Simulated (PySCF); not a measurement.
Isomers of CH5NSi2. Isolated molecules, 0 K electronic values unless said otherwise. One relaxed conformer stands for each flexible species; it need not be the lowest. Strings in code marks are SMILES.

The numbers are results of PySCF with PBE-D3(BJ)/def2-TZVP // B3LYP-D3(BJ)/def2-TZVP, not measurements. Delta-SCF ions had no search for a lower state. Excitations are Tamm–Dancoff values on a coarser integration grid. The basis has no diffuse functions, so Rydberg states are missing or too high.

| species | S1 excitation (TDA) (eV) | S1 oscillator strength | HOMO–LUMO gap (eV) | vertical ionisation energy (Delta-SCF) (eV) | S1–T1 gap (TDA) (eV) |
|---|---|---|---|---|---|
| `[SiH2]=CN=[SiH2]` (Si–C–N–Si torsion 180°) | 2.65 | 0.000 | ___ | ___ | 1.35 |
| `N=C=[SiH][SiH3]` | ___ | ___ | 2.74 | ___ | ___ |
| `[SiH](=C)N=[SiH2]` (C–Si–N–Si torsion 32°) | 2.30 | 0.123 | 1.68 | 7.60 | 0.89 |
| `[H]/N=[SiH]\C=[SiH2]` (N–Si–C–Si torsion 180°) | ___ | 0.000 | 2.55 | 8.53 | 0.46 |
| `N[SiH]=C=[SiH2]` | 2.84 | 0.000 | 2.76 | 7.60 | 0.28 |
| `N=C1[SiH2][SiH2]1` | 2.57 | 0.001 | 2.22 | 8.21 | 0.70 |

Task: Some entries are withheld; supply them.

Result: 
- `[SiH2]=CN=[SiH2]` (Si–C–N–Si torsion 180°), HOMO–LUMO gap (eV): 1.90
- `[SiH2]=CN=[SiH2]` (Si–C–N–Si torsion 180°), vertical ionisation energy (Delta-SCF) (eV): 7.31
- `N=C=[SiH][SiH3]`, S1 excitation (TDA) (eV): 3.26
- `N=C=[SiH][SiH3]`, S1 oscillator strength: 0.004
- `N=C=[SiH][SiH3]`, vertical ionisation energy (Delta-SCF) (eV): 8.04
- `N=C=[SiH][SiH3]`, S1–T1 gap (TDA) (eV): 1.08
- `[H]/N=[SiH]\C=[SiH2]` (N–Si–C–Si torsion 180°), S1 excitation (TDA) (eV): 2.64
